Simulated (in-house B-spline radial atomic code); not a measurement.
Orbital energies and mean radii along the 77-electron series, configuration [Xe] 4f14 5d9. The effective charge is n√(-2ε), a non-relativistic measure. Computed with an all-electron radial atomic-structure program (B-spline basis): non-relativistic Hartree-Fock, average of the configuration, point nuclei.

This level leaves out relativity, spin-orbit splitting included, which matters for heavy ions.

```csv
ion,Z,energy of 5p (Eh),mean radius of 5p (bohr),energy of 4s (Eh),mean radius of 4s (bohr),energy of 5s (Eh),mean radius of 5s (bohr),effective charge of 5p
Db28+,105,-37.885,0.59289,-92.33,0.30506,-40.795,0.58212,43.523
Sg29+,106,?,?,?,?,?,?,?
Bh30+,107,-41.755,0.57307,-99.397,0.29763,-44.793,0.56363,45.692
Hs31+,108,?,?,?,?,?,?,?
Mt32+,109,-45.79,0.55461,-106.72,0.29054,-48.956,0.54632,47.849
```

**Question.** Fill in the row of Sg29+.

**Answer.** energy of 5p (Eh): -39.8; mean radius of 5p (bohr): 0.5828; energy of 4s (Eh): -95.831; mean radius of 4s (bohr): 0.3013; energy of 5s (Eh): -42.773; mean radius of 5s (bohr): 0.57272; effective charge of 5p: 44.609.

**Question.** Fill in the row of Hs31+.

**Answer.** energy of 5p (Eh): -43.752; mean radius of 5p (bohr): 0.56368; energy of 4s (Eh): -103.03; mean radius of 4s (bohr): 0.29404; energy of 5s (Eh): -46.854; mean radius of 5s (bohr): 0.55483; effective charge of 5p: 46.772.

**Question.** How does the screening of 5p change?

**Answer.** Z less the effective charge goes from 61.48 at Z = 105 to 61.15 at Z = 109.

Time and hardware: 5 timed runs behind this took 0.07 to 0.11 s of wall time each (median 0.07 s), on one thread (processor not recorded).
